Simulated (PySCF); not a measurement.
**Static response to an electric field**

Species: ZrF4(dme), C₄H₁₀F₄O₂Zr (singlet state).
Geometry (PBE0-D3(BJ)/def2-SVP, Å), atoms numbered from 1 in this order:
```xyz
21
C4H10F4O2Zr angstrom
Zr    -1.3490   -1.3478   -0.0245
F     -0.9744   -0.9389    1.8442
F     -0.9126   -0.9452   -1.8804
O      1.0020   -0.9622    0.0061
C      1.7725   -1.4923   -1.0619
C      1.3110    0.3706    0.3886
C      0.3812    1.3299   -0.3260
O     -0.9660    1.0137   -0.0064
C     -1.5394    1.7591    1.0555
H      2.8367   -1.5007   -0.7782
H      1.6209   -0.9215   -1.9902
H      1.4299   -2.5221   -1.2192
H      1.1665    0.4221    1.4774
H      2.3654    0.5943    0.1595
H      0.6004    2.3744   -0.0518
H      0.4759    1.2249   -1.4166
H     -1.5440    2.8294    0.7951
H     -1.0031    1.5918    2.0019
H     -2.5727    1.4083    1.1673
F     -3.2387   -1.0321   -0.0140
F     -1.0491   -3.2396   -0.0560
```

Level: CAM-B3LYP/def2-SVPD (PySCF), static field, nuclei fixed, core orbitals frozen in the response. The polarisability tensor in these axes (au):

```
x   95.67 -1.66 -5.31
y   -1.66 95.39  5.51
z   -5.31  5.51 84.89
```

Problem. What are the eigenvalues, a third of the trace, and Δα (Δα² = ½Σ(αi − αj)² over the three pairs)?

Solution. Principal values 81.22, 93.87 and 100.86 au; mean 91.99 au = 13.63 Å³ = 15.17 × 10⁻⁴⁰ C²·m²/J; Δα = 17.24 au (19 % of the mean).

Problem. What is the dipole moment, and where does it point?

Solution. (5.44, 5.41, 0.11) D, 7.67 D in size, pointing from the negative to the positive side. Measured along this direction, the outermost atoms are F21 and F20 at the negative end and H15 and H14 at the positive end.

Problem. Rayleigh depolarisation ratio (linearly polarised light, static tensor)?

Solution. ρ = 3Δα²/(45ᾱ² + 4Δα²) = 891.7/(380771 + 1189.0) = 0.00233.

Problem. In TDDFT the mean static polarisability is Σ f/ω² over all singlet excitations (ω in hartree). How much of it do the 10 lowest give? Their energies (eV) and oscillator strengths: 7.86, 0.0172; 8.08, 0.0174; 8.34, 0.0064; 8.47, 0.0148; 8.53, 0.0039; 8.56, 0.0258; 8.64, 0.0015; 8.84, 0.0002; 8.88, 0.0022; 8.96, 0.0014.

Solution. They add up to 0.98 au, 1.1 % of the 91.99 au; the largest single term is 0.26 au, from the state at 8.56 eV. Terms in order: 0.21, 0.20, 0.07, 0.15, 0.04, 0.26, 0.02, 0.00, 0.02, 0.01 au. Higher excitations give the rest. The strengths listed sum to 0.091.

Problem. Give the principal axes and the span of the nuclei along them.

Solution. Largest value along (0.64, -0.63, -0.43), where the nuclei span 6.23 Å; middle along (0.71, 0.71, 0.02), 5.14 Å; least along (0.30, -0.32, 0.90), 3.34 Å. The response follows the extents in order.

Problem. How large is μ²/3kT at 350 K beside α?

Solution. In Gaussian units μ²/3kT = 406.04 Å³ against 13.63 Å³, a ratio of 29.79; the Debye molar polarisation (4π/3)N_A(α + μ²/3kT) is 1058.6 cm³/mol, leaving out the vibrational part.

Problem. Find the Langevin capture rate constant for O2+ (31.990 u) meeting this molecule (255.966 u), k = 2.342 × 10⁻⁹ cm³/s × √(α in Å³ / reduced mass in u).

Solution. The reduced mass is 28.44 u, so k = 1.62 × 10⁻⁹ cm³/s. The formula leaves out the permanent dipole, which adds to the capture rate.

Geometry: PBE0-D3(BJ)/def2-SVP; no solvent, vibrations or thermal averaging. Atoms past krypton carry effective core potentials; spin–orbit coupling is left out.

Run time: the TDDFT CAM-B3LYP/def2-SVPD run behind this (21 atoms in its input) needed 1.9 min of wall time on 2 threads of AMD EPYC 7B13, with a peak memory of 2.6 GiB. The host was shared with other jobs, which can slow a run.
